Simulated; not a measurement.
OPb, singlet, geometry from GFN2-xTB (such geometries of metal compounds can be far from the true shape) (core potentials on Pb).

The program was given this input:
Input:
```yaml
crystal:
  periodic: [false, false, false]
  atoms:
    - {symbol: Pb, position_ang: [-0.00000000, -0.00000000, -0.17063348]}
    - {symbol: O, position_ang: [0.00000000, 0.00000000, 1.74899315]}
basis:
  gaussian:
    orbitals: def2-SVP
hamiltonian:
  xc: pbe
```

### Question
What does this run give for the total energy, number of basis functions?

### Answer

The total energy comes out as -267.969443 Ha. The number of basis functions comes out as 40.
